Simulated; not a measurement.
AuCBrO⁺, that is Au(CO)Br with one electron fewer. The state is a doublet with charge 1. Geometry r2SCAN-D4/def2-SVP, that of the neutral singlet; atoms count from 1.

```xyz
4

Au   -0.049    0.610    0.186
C     0.097   -1.199   -0.364
O     0.185   -2.286   -0.695
Br   -0.233    2.875    0.873
```

In the def2 sets Au takes a core potential; there is no spin–orbit coupling.

(1) Estimate the Mulliken populations from the PBE0/def2-TZVP orbitals of the program.

(2) Where does the spin sit?

(3) And the Mayer bond orders between bonded heavy atoms (over 0.3)?

Answers

(1) 
| atom | charge (e) | spin (α − β) | d electrons |
| --- | --- | --- | --- |
| Au1 | 0.53 | 0.05 | 9.39 |
| C2 | 0.11 | 0.00 | – |
| O3 | 0.08 | 0.02 | – |
| Br4 | 0.27 | 0.93 | – |
Mulliken values and Mayer orders depend strongly on the basis.

(2) Summed by element: Au 0.05, C 0.00, O 0.02, Br 0.93, of 1 unpaired in all. Largest on single atoms: Br4 0.93, Au1 0.05, O3 0.02.

(3) Au1–C2 1.00 (1.90 Å); Au1–Br4 0.81 (2.37 Å); C2–O3 2.51 (1.14 Å).
